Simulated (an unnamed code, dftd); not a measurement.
Species: CH₃Si, charge 0, doublet. CH3Si (SMILES [Si]C, doublet).
B3LYP-D3(BJ)/def2-TZVP minimum from the unnamed code:
```xyz
5

C     -1.1030     0.0446     0.0262
Si     0.7938    -0.0232    -0.0072
H     -1.4093    -0.5919    -0.8203
H     -1.5274     1.0350    -0.1585
H     -1.5592    -0.3861     0.9215
```
Charge 0, spin multiplicity 2.

Property: enthalpy of formation at 298 K (by atomisation, with harmonic B3LYP-D3(BJ) thermal terms and the atoms' measured values of the G2/97 table; no spin-orbit terms), in kJ/mol. Radicals and triplets start from unrestricted determinants; spin-orbit coupling is neglected. Correlated methods leave the cores frozen. Rows without X2C or -DK are non-relativistic. CBS(X,Y): correlation extrapolated as X^-3, Hartree-Fock from the larger set. A bracket is a step between two methods taken in the basis named. The functionals are non-relativistic, so their misses hold any scalar relativity. Double hybrids freeze cores in their MP2 part. 'core' is core correlation in cc-pwCVTZ (1s frozen past Ne), 'X2C' scalar relativity in cc-pVTZ-DK, both at CCSD(T). Where a partner has so few electrons that a lower coupled-cluster level is exact, that level stands in. The UHF reference of CH3Si (C[Si], doublet) is spin-contaminated (<S^2> up to 0.04 over the pure value in the sets run).

```json
[
 {"level": "HF/cc-pV(Q+d)Z", "program": "unnamed code", "enthalpy of formation at 298 K (kJ/mol)": "696.5", "difference against the last row": "394.5"},
 {"level": "B3LYP-D4/def2-TZVPD", "program": "unnamed code + dftd4", "enthalpy of formation at 298 K (kJ/mol)": "297.6", "difference against the last row": "-4.4"},
 {"level": "PBE0-D3(BJ)/def2-TZVPD", "program": "unnamed code + dftd3", "enthalpy of formation at 298 K (kJ/mol)": "299.5", "difference against the last row": "-2.5"},
 {"level": "CAM-B3LYP/def2-TZVPD", "program": "unnamed code", "enthalpy of formation at 298 K (kJ/mol)": "301.5", "difference against the last row": "-0.5"},
 {"level": "B2PLYP/def2-TZVPD", "program": "unnamed code", "enthalpy of formation at 298 K (kJ/mol)": "325.0", "difference against the last row": "23.0"},
 {"level": "MP2/cc-pV(D+d)Z", "program": "unnamed code", "enthalpy of formation at 298 K (kJ/mol)": "428.2", "difference against the last row": "126.2"},
 {"level": "MP2/CBS(cc-pV(T+d)Z,cc-pV(Q+d)Z)", "program": "unnamed code", "enthalpy of formation at 298 K (kJ/mol)": "308.5", "difference against the last row": "6.5"},
 {"level": "CCSDT(Q)/cc-pV(D+d)Z", "program": "unnamed code", "enthalpy of formation at 298 K (kJ/mol)": "426.6", "difference against the last row": "124.6"},
 {"level": "CCSDT(Q)/cc-pV(T+d)Z", "program": "unnamed code", "enthalpy of formation at 298 K (kJ/mol)": "342.9", "difference against the last row": "40.9"},
 {"level": "CCSD(T)/CBS(cc-pV(T+d)Z,cc-pV(Q+d)Z) + [CCSDT(Q) - CCSD(T)]/cc-pV(D+d)Z + core + X2C", "program": "unnamed code", "enthalpy of formation at 298 K (kJ/mol)": "301.3", "difference against the last row": "-0.7"},
 {"level": "CCSD(T)/CBS(cc-pV(T+d)Z,cc-pV(Q+d)Z) + [CCSDT(Q) - CCSD(T)]/cc-pV(T+d)Z + core + X2C", "program": "unnamed code", "enthalpy of formation at 298 K (kJ/mol)": "302.0", "difference against the last row": "0.0"}
]
```
